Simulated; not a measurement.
Reactions of CH6BNTe, SMILES `CB(N)[TeH]`.

Calculated with an electronic-structure code (gas phase, PBE0-D4/def2-TZVP geometries, no zero-point term in ΔE). CCSD(T)/CBS adds triple-zeta CCSD(T) − MP2 to the extrapolated MP2 energy (def2 sets, frozen cores). This one scheme is used for every species. DFT in def2-TZVPP. Elements past krypton have def2 core potentials. For Ga, Te outer-core shells are correlated without core-valence functions, which leaves a few kJ/mol of doubt a bond. Scalar relativity is left out up to krypton. Each species was taken in one conformer, which may not be the lowest.

```tsv
reaction	CCSD(T)/CBS(def2) (kJ/mol)
`CB(N)[TeH]` + H–F → `NB(F)[TeH]` + CH₄	-118
`CB(N)[TeH]` + `FC(F)F` → `FC(F)(F)[TeH]` + `CBN`	?
`CB(N)[TeH]` + `C1=NC1` → `[TeH]C1=NC1` + `CBN`	62
`CB(N)[TeH]` + `[NH2][AlH][SiH3]` → `[NH2][AlH][SiH2][TeH]` + `CBN`	?
`CB(N)[TeH]` + `[GaH3]` → `C[B]([GaH2])[TeH]` + NH₃	112
`CB(N)[TeH]` + `C=CCl` → `C=C(Cl)[TeH]` + `CBN`	?
`CB(N)[TeH]` + H₂O → `CB(N)O` + H₂Te	-57
`CB(N)[TeH]` + H₂O → `NB(O)[TeH]` + CH₄	-95
`CB(N)[TeH]` + `O[SiH3]` → `CB(N)O[SiH3]` + H₂Te	-65
`CB(N)[TeH]` + PH₃ → `P[TeH]` + `CBN`	20
```

Question: Fill in the missing values. (An estimate is asked.)

Answer: the program gave: `CB(N)[TeH]` + `FC(F)F` → `FC(F)(F)[TeH]` + `CBN`: +116.2 kJ/mol; `CB(N)[TeH]` + `[NH2][AlH][SiH3]` → `[NH2][AlH][SiH2][TeH]` + `CBN`: -18.4 kJ/mol; `CB(N)[TeH]` + `C=CCl` → `C=C(Cl)[TeH]` + `CBN`: +87.7 kJ/mol.

Largest T1 diagnostic: 0.014, for `C[B]([GaH2])[TeH]`.

Wall-clock times of runs on species here (2 to 13 atoms): PBE0-D4/def2-TZVPP single point (24 runs), 0.15 to 4.2 s each; PBE0-D4/def2-TZVP vibrational analysis (22 runs), 0.8 s to 3.2 min each. They ran on 2 to 4 threads of various AMD EPYC, Arm Neoverse and Intel Xeon processors (where recorded). Some hosts were shared, so the times are rough. The program was a development build.
